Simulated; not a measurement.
Values are calculated unless marked as measured or tabulated.
Q: Neutral mendelevium, 101 electrons, occupied as [Rn] 5f13 7s2. Code: a radial shooting solver on a logarithmic mesh with Libxc functionals. Model: scalar-relativistic Kohn-Sham, Slater X-alpha with alpha = 0.667, spin-polarised, spherical densities, point nucleus; open shells are filled with parallel spins first (spin-orbit coupling, left out, can overturn this in heavy ions). Some entries of the table are withheld. Estimate them.

orbital,occ.,eigenvalue (eV),<r^2> (bohr^2)
1s down,1,-146583.5,0.0001978
1s up,1,-146583.5,0.0001978
2s up,1,-28438.59,0.002920
2s down,1,-28438.58,0.002920
2p up,3,-22687.71,0.002776
2p down,3,-22687.70,0.002776
3s up,1,-7382.858,0.01878
3s down,1,-7382.710,0.01878
3p up,3,-5822.407,0.02107
3p down,3,-5822.250,0.02107
3d up,5,-4673.972,0.01771
3d down,5,-4673.844,0.01771
4s up,1,-1975.159,0.08504
4s down,1,-1975.048,0.08504
4p up,3,-1468.373,0.1025
4p down,3,-1468.270,0.1025
4d up,5,-1031.119,0.1107
4d down,5,-1031.004,0.1107
4f up,7,-591.3963,0.1042
4f down,7,-591.2385,0.1041
5s up,1,-454.3825,0.3442
5s down,1,-453.9122,0.3440
5p up,3,-291.0108,0.4484
5p down,3,-290.4315,0.4481
5d up,5,-140.4333,0.6046
5d down,5,-139.7812,0.6044
6s up,1,-61.2786,1.682
6s down,1,-60.7117,1.687
6p up,3,(1),(2)
6p down,3,(3),(4)
5f up,7,-4.5189,1.506
5f down,6,-3.9085,1.537
7s up,1,(5),16.97
7s down,1,(6),17.19

A: 
(1) 6p up eigenvalue (eV): -24.4432
(2) 6p up <r^2> (bohr^2): 2.863
(3) 6p down eigenvalue (eV): -24.0482
(4) 6p down <r^2> (bohr^2): 2.885
(5) 7s up eigenvalue (eV): -3.4522
(6) 7s down eigenvalue (eV): -3.4082

Run time: the calculation behind this needed 0.46 s of wall time on one thread (processor not recorded).
